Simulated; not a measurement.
`BC(=C)O[SiH2]F` + `FC1N[SiH2]1` → `BN1[SiH2]C1F` + `C=CO[SiH2]F`  (ligand exchange at a B–C bond)

Isolated molecules relaxed with PBE0-D4/def2-TZVP; ΔE leaves out vibrations. CCSD(T)/CBS adds triple-zeta CCSD(T) − MP2 to the extrapolated MP2 energy (def2 sets, frozen cores). Functionals use def2-TZVPP. B3LYP here is the variant with VWN-RPA as its local correlation; programs differ in this. One conformer a species, not always the lowest.

`BC(=C)O[SiH2]F`:

Z-matrix (Å, degrees):
```
Si
O 1 1.640
F 1 1.589 2 104.5
H 1 1.479 2 111.5 3 116.4
H 1 1.479 2 111.5 3 -116.4
C 2 1.369 1 126.9 3 -180.0
C 6 1.342 2 118.1 1 -180.0
B 6 1.536 2 121.9 1 0.0
H 7 1.081 6 119.2 2 -180.0
H 7 1.085 6 122.0 2 0.0
H 8 1.192 6 119.3 2 180.0
H 8 1.199 6 120.8 2 -0.0
```

`FC1N[SiH2]1`:

Z-matrix (Å, degrees):
```
C
N 1 1.422
Si 1 1.850 2 61.2
F 1 1.380 2 114.9 3 116.1
H 1 1.091 2 118.4 3 -114.4
H 2 1.006 1 124.7 3 143.5
H 3 1.478 1 123.7 2 97.3
H 3 1.483 1 120.1 2 -105.1
```

`BN1[SiH2]C1F`:

Z-matrix (Å, degrees):
```
Si
N 1 1.724
C 1 1.853 2 47.5
H 1 1.479 2 118.0 3 -110.4
H 1 1.477 2 117.7 3 105.9
B 2 1.397 1 156.2 3 177.3
F 3 1.370 1 120.1 2 103.1
H 3 1.089 1 126.2 2 -103.0
H 6 1.197 2 118.7 1 2.7
H 6 1.197 2 119.2 1 -176.9
```

`C=CO[SiH2]F`:

Z-matrix (Å, degrees):
```
Si
F 1 1.592
O 1 1.635 2 110.4
H 1 1.481 2 106.8 3 -119.5
H 1 1.473 2 108.3 3 116.3
C 3 1.360 1 126.6 2 -80.9
C 6 1.322 3 122.4 1 170.1
H 6 1.089 3 115.4 1 -10.7
H 7 1.082 6 121.4 3 -0.8
H 7 1.081 6 119.6 3 179.2
```

Question: Is it downhill or uphill in electronic energy at CCSD(T)/CBS, and by how much? (An estimate is asked.)

Answer: the program gave: Downhill: ΔE = -26.3 kcal/mol.

Question: What do these levels give: PBE0-D4, B3LYP-D4, ωB97X-V, B2PLYP, PBE0, B3LYP, SCS-MP2/def2-TZVPP, CCSD/def2-TZVPP, CCSD(T)/def2-TZVPP, SCS-MP2/def2-QZVPP, HF/CBS(def2), CCSD/CBS(def2)? (An estimate is asked.)

Answer: The calculation gave: PBE0-D4 -25.8, B3LYP-D4 -27.0, ωB97X-V -26.6, B2PLYP -27.5, PBE0 -26.1, B3LYP -27.5, SCS-MP2/def2-TZVPP -27.6, CCSD/def2-TZVPP -27.4, CCSD(T)/def2-TZVPP -27.0, SCS-MP2/def2-QZVPP -27.2, HF/CBS(def2) -28.6, CCSD/CBS(def2) -26.7 kcal/mol.

Largest T1 diagnostic among the species: 0.014.

In def2-TZVPP, CCSD(T) changes the Hartree–Fock value by +1.7 kcal/mol (the triples alone add +0.4 kcal/mol) and MP2 changes it by +1.3 kcal/mol.

Wall times of runs on species here (8 to 12 atoms): PBE0-D4/def2-TZVPP single point (4 runs), 2.2 to 3.7 s each on 2 to 4 threads; B3LYP-D4/def2-TZVPP single point (4 runs), 3.3 to 4.5 s each on 2 to 4 threads; wB97X-V/def2-TZVPP single point (4 runs), 6 to 8 s each on 2 to 4 threads; PBE0-D4/def2-TZVP relaxation (4 runs), 25 to 71 s each on 2 to 4 threads; PBE0-D4/def2-TZVP vibrational analysis, 98 s on 2 threads; CCSD(T)/def2-TZVPP single point (4 runs), 60 s to 3.8 min each on 2 to 4 threads. They ran on Arm Neoverse V1 or Arm Neoverse V2. The hosts were shared, and the program was a development build.
